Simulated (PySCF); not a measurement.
PySCF input for Ga(H)2(Me)(OH2) (CH₇GaO), SMILES O.[CH3][GaH2] (of its parts, which are bonded in the computed structure), neutral, multiplicity 1, HF/def2-TZVPD. Geometry optimised at ωB97X-D3(BJ)/def2-SVP.

```python
import numpy as np
from pyscf import gto, scf, dft, lo
from pyscf.data import radii
from pyscf.prop.polarizability import rks as pol

mol = gto.M(
    atom='''
    Ga    0.45673337    0.12374671    0.00000000
    H     1.19591484   -0.24999155    1.35281455
    H     1.19591485   -0.24999154   -1.35281455
    C    -0.92662276    1.53078858    0.00000000
    H    -1.56830923    1.47093100   -0.89365928
    H    -1.56830923    1.47093100    0.89365928
    H    -0.45415580    2.52790301   -0.00000000
    O    -0.78525408   -1.69146480   -0.00000000
    H    -0.55901040   -2.22947157   -0.77103542
    H    -0.55901040   -2.22947157    0.77103542
    ''',
    basis='def2-TZVPD',
    charge=0,
    spin=0,
    symmetry=True,
    max_memory=1600,
    verbose=4,
)
mf = scf.RHF(mol).density_fit(auxbasis='def2-universal-jkfit')
mf.conv_tol = 1e-10
mf.max_cycle = 100
mf.kernel()
mf.analyze()

# [left out here: the lines that compute and print the populations, bond orders and multipoles]
```

Program output:

```
PySCF version 2.14.0

[INPUT] verbose = 4
[INPUT] num. atoms = 10
[INPUT] num. electrons = 52
[INPUT] charge = 0
[INPUT] spin (= nelec alpha-beta = 2S) = 0
[INPUT] symmetry True subgroup None
[INPUT] Mole.unit = angstrom
[INPUT] Symbol           X                Y                Z      unit          X                Y                Z       unit  Magmom
[INPUT]  1 Ga     0.456733370000   0.123746710000   0.000000000000 AA    0.863100981250   0.233847390716   0.000000000000 Bohr   0.0
[INPUT]  2 H      1.195914840000  -0.249991550000   1.352814550000 AA    2.259951515903  -0.472415562956   2.556448996827 Bohr   0.0
[INPUT]  3 H      1.195914850000  -0.249991540000  -1.352814550000 AA    2.259951534800  -0.472415544058  -2.556448996827 Bohr   0.0
[INPUT]  4 C     -0.926622760000   1.530788580000   0.000000000000 AA   -1.751063237189   2.892771170812   0.000000000000 Bohr   0.0
[INPUT]  5 H     -1.568309230000   1.470931000000  -0.893659280000 AA   -2.963674923328   2.779656738133  -1.688771287876 Bohr   0.0
[INPUT]  6 H     -1.568309230000   1.470931000000   0.893659280000 AA   -2.963674923328   2.779656738133   1.688771287876 Bohr   0.0
[INPUT]  7 H     -0.454155800000   2.527903010000   0.000000000000 AA   -0.858230079883   4.777044358364   0.000000000000 Bohr   0.0
[INPUT]  8 O     -0.785254080000  -1.691464800000   0.000000000000 AA   -1.483915149397  -3.196405221342   0.000000000000 Bohr   0.0
[INPUT]  9 H     -0.559010400000  -2.229471570000  -0.771035420000 AA   -1.056376556784  -4.213090669804  -1.457045776139 Bohr   0.0
[INPUT] 10 H     -0.559010400000  -2.229471570000   0.771035420000 AA   -1.056376556784  -4.213090669804   1.457045776139 Bohr   0.0

nuclear repulsion = 200.817242222616
point group symmetry = Cs
symmetry origin: [-3.63408865e-09 -4.72431530e-09  0.00000000e+00]
symmetry axis x: [ 1.00000000e+00  2.89144952e-09 -7.22814408e-10]
symmetry axis y: [ 2.89144952e-09 -1.00000000e+00  2.61361880e-10]
symmetry axis z: [7.22814407e-10 2.61361888e-10 1.00000000e+00]
num. orbitals of irrep A' = 122
num. orbitals of irrep A" = 72
number of shells = 80
number of NR pGTOs = 290
number of NR cGTOs = 194
basis = def2-TZVPD
ecp = {}


[settings echo left out]
init E= -2039.38457001588
HOMO (A') = -0.287818982404829  LUMO (A') = 0.0180748564161519  gap/eV = 8.32380
cycle= 1 E= -2040.0454933377  delta_E= -0.661  |g|= 0.489  |ddm|= 2.21
HOMO (A') = -0.365136423737674  LUMO (A') = 0.0332258243863242  gap/eV = 10.83999
cycle= 2 E= -2040.08833454745  delta_E= -0.0428  |g|= 0.283  |ddm|= 0.603
HOMO (A') = -0.374431665961502  LUMO (A') = 0.0359366390776779  gap/eV = 11.16669
cycle= 3 E= -2040.0973698121  delta_E= -0.00904  |g|= 0.0559  |ddm|= 0.215
HOMO (A') = -0.378000591983785  LUMO (A') = 0.0391338006961038  gap/eV = 11.35080
cycle= 4 E= -2040.09814601184  delta_E= -0.000776  |g|= 0.0131  |ddm|= 0.0742
HOMO (A') = -0.376902719282313  LUMO (A') = 0.0392716478462387  gap/eV = 11.32468
cycle= 5 E= -2040.09818972688  delta_E= -4.37e-05  |g|= 0.00493  |ddm|= 0.0198
HOMO (A') = -0.377284418745489  LUMO (A') = 0.0391601920497989  gap/eV = 11.33204
cycle= 6 E= -2040.09819436784  delta_E= -4.64e-06  |g|= 0.00102  |ddm|= 0.00515
HOMO (A') = -0.377443122933556  LUMO (A') = 0.0391769965396848  gap/eV = 11.33681
cycle= 7 E= -2040.09819494064  delta_E= -5.73e-07  |g|= 0.000248  |ddm|= 0.00268
HOMO (A') = -0.377398974187905  LUMO (A') = 0.0391875953521667  gap/eV = 11.33590
cycle= 8 E= -2040.09819497801  delta_E= -3.74e-08  |g|= 9.2e-05  |ddm|= 0.000641
HOMO (A') = -0.377422291531424  LUMO (A') = 0.0391900676098169  gap/eV = 11.33660
cycle= 9 E= -2040.09819498155  delta_E= -3.54e-09  |g|= 1.67e-05  |ddm|= 0.000181
HOMO (A') = -0.377421434393661  LUMO (A') = 0.0391903094297046  gap/eV = 11.33658
cycle= 10 E= -2040.0981949817  delta_E= -1.45e-10  |g|= 4.13e-06  |ddm|= 4.99e-05
HOMO (A') = -0.377421194404306  LUMO (A') = 0.0391905756691435  gap/eV = 11.33658
cycle= 11 E= -2040.09819498171  delta_E= -9.09e-12  |g|= 1.23e-06  |ddm|= 1.26e-05
HOMO (A') = -0.377421226874027  LUMO (A') = 0.0391905488926075  gap/eV = 11.33658
Extra cycle  E= -2040.09819498171  delta_E= -5.46e-12  |g|= 5.84e-07  |ddm|= 2.55e-06
converged SCF energy = -2040.09819498171
**** SCF Summaries ****
Total Energy =                       -2040.098194981711686
Nuclear Repulsion Energy =             200.817242222615960
One-electron Energy =                -3245.357751285309860
Two-electron Energy =                 1004.442314080982101
Two-electron Coulomb Energy =         1093.943992834921573
DFT Exchange-Correlation Energy =      -89.501678753939473
HOMO-LUMO gap [eV] =                    11.336583850863576
Wave-function symmetry = A'
occupancy for each irrep:     A'   A"
                              19    7
**** MO energy ****
MO #1 (A' #1), energy= -378.770054922788 occ= 2
MO #2 (A' #2), energy= -48.1224776908083 occ= 2
MO #3 (A' #3), energy= -42.4516050201654 occ= 2
MO #4 (A" #1), energy= -42.4489370741981 occ= 2
[...]
pop of  0 Ga 5dyz         0.00124
pop of  0 Ga 5dz^2        0.00141
pop of  0 Ga 5dxz         0.00108
pop of  0 Ga 5dx2-y2      0.00045
pop of  0 Ga 6dxy         0.00013
pop of  0 Ga 6dyz         0.00039
pop of  0 Ga 6dz^2        0.00012
pop of  0 Ga 6dxz         0.00024
pop of  0 Ga 6dx2-y2      0.00023
pop of  0 Ga 7dxy         0.00010
pop of  0 Ga 7dyz         0.00027
pop of  0 Ga 7dz^2        0.00011
pop of  0 Ga 7dxz         0.00009
pop of  0 Ga 7dx2-y2      0.00012
pop of  0 Ga 4f-3         0.00015
pop of  0 Ga 4f-2         0.00005
pop of  0 Ga 4f-1         0.00021
pop of  0 Ga 4f+0         0.00003
pop of  0 Ga 4f+1         0.00051
pop of  0 Ga 4f+2         0.00007
pop of  0 Ga 4f+3         0.00041
pop of  1 H 1s            1.17290
pop of  1 H 2s            0.00040
pop of  1 H 3s            0.00127
pop of  1 H 2px           0.00073
pop of  1 H 2py           0.00024
pop of  1 H 2pz           0.00132
pop of  1 H 3px           0.00048
pop of  1 H 3py           0.00050
pop of  1 H 3pz           0.00052
pop of  2 H 1s            1.17290
pop of  2 H 2s            0.00040
pop of  2 H 3s            0.00127
pop of  2 H 2px           0.00073
pop of  2 H 2py           0.00024
pop of  2 H 2pz           0.00132
pop of  2 H 3px           0.00048
pop of  2 H 3py           0.00050
pop of  2 H 3pz           0.00052
pop of  3 C 1s            1.99999
pop of  3 C 2s            1.07711
pop of  3 C 3s            0.00117
pop of  3 C 4s            0.00357
pop of  3 C 5s            0.00045
pop of  3 C 6s            0.00007
pop of  3 C 2px           1.17717
pop of  3 C 2py           1.19209
pop of  3 C 2pz           1.09376
pop of  3 C 3px           0.00116
pop of  3 C 3py           0.00120
pop of  3 C 3pz           0.00115
pop of  3 C 4px           0.00030
pop of  3 C 4py           0.00029
pop of  3 C 4pz           0.00030
pop of  3 C 3dxy          0.00108
pop of  3 C 3dyz          0.00017
pop of  3 C 3dz^2         0.00137
pop of  3 C 3dxz          0.00171
pop of  3 C 3dx2-y2       0.00030
pop of  3 C 4dxy          0.00020
pop of  3 C 4dyz          0.00013
pop of  3 C 4dz^2         0.00023
pop of  3 C 4dxz          0.00075
pop of  3 C 4dx2-y2       0.00049
pop of  3 C 5dxy          0.00007
pop of  3 C 5dyz          0.00010
pop of  3 C 5dz^2         0.00010
pop of  3 C 5dxz          0.00006
pop of  3 C 5dx2-y2       0.00005
pop of  3 C 4f-3          0.00008
pop of  3 C 4f-2          0.00001
pop of  3 C 4f-1          0.00007
pop of  3 C 4f+0          0.00001
pop of  3 C 4f+1          0.00127
pop of  3 C 4f+2          0.00001
pop of  3 C 4f+3          0.00051
pop of  4 H 1s            0.90041
pop of  4 H 2s            0.00326
pop of  4 H 3s            0.00145
pop of  4 H 2px           0.00060
pop of  4 H 2py           0.00020
pop of  4 H 2pz           0.00083
pop of  4 H 3px           0.00025
pop of  4 H 3py           0.00029
pop of  4 H 3pz           0.00041
pop of  5 H 1s            0.90041
pop of  5 H 2s            0.00326
pop of  5 H 3s            0.00145
pop of  5 H 2px           0.00060
pop of  5 H 2py           0.00020
pop of  5 H 2pz           0.00083
pop of  5 H 3px           0.00025
pop of  5 H 3py           0.00029
pop of  5 H 3pz           0.00041
pop of  6 H 1s            0.89582
pop of  6 H 2s            0.00287
pop of  6 H 3s            0.00139
pop of  6 H 2px           0.00033
pop of  6 H 2py           0.00124
pop of  6 H 2pz           0.00013
pop of  6 H 3px           0.00027
pop of  6 H 3py           0.00015
pop of  6 H 3pz           0.00051
pop of  7 O 1s            1.99999
pop of  7 O 2s            1.61039
pop of  7 O 3s            0.00170
pop of  7 O 4s            0.00114
pop of  7 O 5s            0.00032
pop of  7 O 6s            0.00007
pop of  7 O 2px           1.92517
pop of  7 O 2py           1.65192
pop of  7 O 2pz           1.37587
pop of  7 O 3px           0.00275
pop of  7 O 3py           0.00140
pop of  7 O 3pz           0.00400
pop of  7 O 4px           0.00191
pop of  7 O 4py           0.00218
pop of  7 O 4pz           0.00104
pop of  7 O 5px           0.00038
pop of  7 O 5py           0.00028
pop of  7 O 5pz           0.00036
pop of  7 O 3dxy          0.00272
pop of  7 O 3dyz          0.00409
pop of  7 O 3dz^2         0.00065
pop of  7 O 3dxz          0.00181
pop of  7 O 3dx2-y2       0.00224
pop of  7 O 4dxy          0.00030
pop of  7 O 4dyz          0.00012
pop of  7 O 4dz^2         0.00015
pop of  7 O 4dxz          0.00031
pop of  7 O 4dx2-y2       0.00025
pop of  7 O 5dxy          0.00018
pop of  7 O 5dyz          0.00107
pop of  7 O 5dz^2         0.00038
pop of  7 O 5dxz          0.00024
pop of  7 O 5dx2-y2       0.00007
pop of  7 O 4f-3          0.00005
pop of  7 O 4f-2          0.00006
pop of  7 O 4f-1          0.00058
pop of  7 O 4f+0          0.00006
pop of  7 O 4f+1          0.00018
pop of  7 O 4f+2          0.00009
pop of  7 O 4f+3          0.00011
pop of  8 H 1s            0.60717
pop of  8 H 2s            0.00604
pop of  8 H 3s            0.00529
pop of  8 H 2px           0.00176
pop of  8 H 2py           0.00079
pop of  8 H 2pz           0.00188
pop of  8 H 3px           0.00033
pop of  8 H 3py           0.00055
pop of  8 H 3pz           0.00093
pop of  9 H 1s            0.60717
pop of  9 H 2s            0.00604
pop of  9 H 3s            0.00529
pop of  9 H 2px           0.00176
pop of  9 H 2py           0.00079
pop of  9 H 2pz           0.00188
pop of  9 H 3px           0.00033
pop of  9 H 3py           0.00055
pop of  9 H 3pz           0.00093
 [note: PySCF takes these on meta-Lowdin orbitals]
 ** Mulliken atomic charges  **
charge of    0Ga =      0.47941
charge of    1H =     -0.17836
charge of    2H =     -0.17836
charge of    3C =     -0.55855
charge of    4H =      0.09231
charge of    5H =      0.09231
charge of    6H =      0.09730
charge of    7O =     -0.59659
charge of    8H =      0.37526
charge of    9H =      0.37526
Dipole moment(X, Y, Z, Debye): -1.08163, -3.44442, -0.00000
Mulliken charges [ 0.6485 -0.2836 -0.2836 -0.6634  0.1413  0.1413  0.1756 -0.6509  0.3874
  0.3874] spin [0. 0. 0. 0. 0. 0. 0. 0. 0. 0.]
lowdin charges [ 0.5108 -0.1197 -0.1197 -0.2806 -0.0115 -0.0115 -0.0149 -0.1289  0.088
  0.088 ] spin [0. 0. 0. 0. 0. 0. 0. 0. 0. 0.]
meta_lowdin charges [ 0.4794 -0.1784 -0.1784 -0.5585  0.0923  0.0923  0.0973 -0.5966  0.3753
  0.3753] spin [0. 0. 0. 0. 0. 0. 0. 0. 0. 0.]
IAO charges [ 0.677  -0.2373 -0.2373 -0.7213  0.1203  0.1203  0.125  -0.6376  0.3955
  0.3955] spin [0. 0. 0. 0. 0. 0. 0. 0. 0. 0.]
bond order Ga1-H2: Mayer 0.903, Wiberg (Lowdin) 0.829
bond order Ga1-H3: Mayer 0.903, Wiberg (Lowdin) 0.829
bond order H2-H3: Mayer 0.045, Wiberg (Lowdin) 0.103
bond order Ga1-C4: Mayer 0.925, Wiberg (Lowdin) 0.981
bond order H2-C4: Mayer 0.013, Wiberg (Lowdin) 0.126
bond order H3-C4: Mayer 0.013, Wiberg (Lowdin) 0.126
bond order Ga1-H5: Mayer 0.049, Wiberg (Lowdin) 0.145
bond order C4-H5: Mayer 1.005, Wiberg (Lowdin) 0.996
bond order Ga1-H6: Mayer 0.049, Wiberg (Lowdin) 0.145
bond order C4-H6: Mayer 1.005, Wiberg (Lowdin) 0.996
bond order H5-H6: Mayer 0.024, Wiberg (Lowdin) 0.134
bond order Ga1-H7: Mayer 0.012, Wiberg (Lowdin) 0.146
bond order C4-H7: Mayer 0.979, Wiberg (Lowdin) 1.000
bond order H5-H7: Mayer 0.028, Wiberg (Lowdin) 0.137
bond order H6-H7: Mayer 0.028, Wiberg (Lowdin) 0.137
bond order Ga1-O8: Mayer 0.196, Wiberg (Lowdin) 0.628
bond order H2-O8: Mayer -0.000, Wiberg (Lowdin) 0.112
bond order H3-O8: Mayer -0.000, Wiberg (Lowdin) 0.112
bond order C4-O8: Mayer -0.015, Wiberg (Lowdin) 0.109
bond order O8-H9: Mayer 0.859, Wiberg (Lowdin) 1.173
bond order O8-H10: Mayer 0.859, Wiberg (Lowdin) 1.173
bond order H9-H10: Mayer 0.009, Wiberg (Lowdin) 0.110
dipole / D [-1.0816 -3.4444 -0.    ] traceless quadrupole (Buckingham) / D A [[-8.0044  5.2168  0.    ]
 [ 5.2168 12.07    0.    ]
 [ 0.      0.     -4.0656]]
ESP charges [ 0.7844 -0.3404 -0.3404 -0.4469  0.0681  0.0681  0.064  -0.6508  0.3969
  0.3969]
Isotropic polarizability 50.5789290871
Polarizability anisotropy 2.60306717401
 [note: in bohr³. PySCF forms this from the diagonal elements only (49.52, 52.30, 49.92); the tensor also has xy = -5.01 in these axes, so the true anisotropy is much larger]
```

The calculation finished and met its thresholds.

Cost: about 15 core-seconds (a rough figure).
